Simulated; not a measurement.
Gas-phase electronic energies from the program, PBE0-D4/def2-TZVP geometries. CBS: MP2 limit from def2 TZ/QZ plus the TZ coupled-cluster correction, frozen cores. This one scheme is used for every species. DFT in def2-TZVPP. Each species was taken in one conformer, which may not be the lowest.

`NC(=O)[SiH](F)Cl` + NH₃ → `NC(N)=O` + `F[SiH2]Cl`  (substitution at a C–Si bond)

CCSD(T)/CBS gives -14.7 kJ/mol.

(1) Another level gave -18.2 kJ/mol. Which?
A. PBE-D4/def2-TZVPP
B. HF/def2-TZVPP
C. CCSD(T)/def2-TZVPP
D. ωB97X-V/def2-TZVPP

Largest T1 diagnostic among the species: 0.014.

Results:

(1) C. CCSD(T)/def2-TZVPP -18.2, ωB97X-V -23.9, PBE-D4 -10.8, HF/def2-TZVPP -48.1 kJ/mol.

From PBE to PBE0 (25 % exact exchange), in def2-TZVPP and without D4, ΔE moves by −9.7 kJ/mol. The D4 term adds +7.1 kJ/mol with B3LYP and +4.2 kJ/mol with PBE0; it sums over pairs of atoms, weighted by their polarisabilities, and B3LYP, whose exchange is more repulsive, gets the larger term. In def2-TZVPP, CCSD(T) changes the Hartree–Fock value by +29.9 kJ/mol (the triples alone add +5.0 kJ/mol) and MP2 changes it by +30.5 kJ/mol.

B3LYP here is the variant with VWN-RPA as its local correlation; programs differ in this.

CCSD(T)/CBS has its own doubt, a few kJ/mol and more with outer-core shells, so smaller differences from it don't rank the levels.

Wall-clock times of runs on species here (4 to 9 atoms): PBE-D4/def2-TZVPP single point (4 runs), 1.1 to 2.3 s each; PBE0-D4/def2-TZVP vibrational analysis (3 runs), 7.5 to 42 s each. They ran on 2 to 4 threads of various AMD EPYC and Arm Neoverse processors. The hosts were shared, so the times are rough. The program was a development build.
